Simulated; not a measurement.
One composition, many first guesses: C3H3, drawn as [CH]1C=C1. Multiplicity 2 throughout.

Start A:

```xyz
6

C      0.8646     0.0000     0.0000
C     -0.4386     0.7524     0.0000
C     -0.4386    -0.7524     0.0000
H      1.9740     0.0000     0.0000
H     -0.9807     1.6915     0.0000
H     -0.9807    -1.6915     0.0000
```
Charge 0, spin multiplicity 2.

The numbers are results of r2SCAN/def2-TZVP, unrestricted, not measurements.

|  | start | first stationary point | final structure | point group | ΔE (kcal/mol) |
|---|---|---|---|---|---|
| A | flat, all ring bonds of one length, slightly longer | saddle of order 2 (C2v; mode on H; against the end: C–C 1.35/1.50 against 1.31/1.46 Å; sorted bond angles differing by up to 17°; C–C–C–H torsions 180° against 114/179°, perhaps another electronic state) | same bonds | Cs | 0.0 |
| B | force-field geometry of the drawing | minimum | same bonds | Cs | 0.0 |
| C | flat, all ring bonds of one length | saddle of order 2 (C2v; mode on H; against the end: C–C 1.35/1.50 against 1.31/1.46 Å; sorted bond angles differing by up to 17°; C–C–C–H torsions 180° against 114/179°, perhaps another electronic state) | same bonds | Cs | 0.0 |

A symmetric start tends to keep its symmetry and may stop on a saddle point; such points were followed down their imaginary modes. ΔE is the electronic energy of the final structure above the lowest one found. Bonds are judged by distance (1.2 times the sum of covalent radii, 1.32 for bridging hydrogen, 1.5 where pieces are held stiffly; atoms across a flat four-ring of two O, N, S or halogen bridges, and doubly bridged s-block atoms, are not joined). These are local relaxations, not a global search.
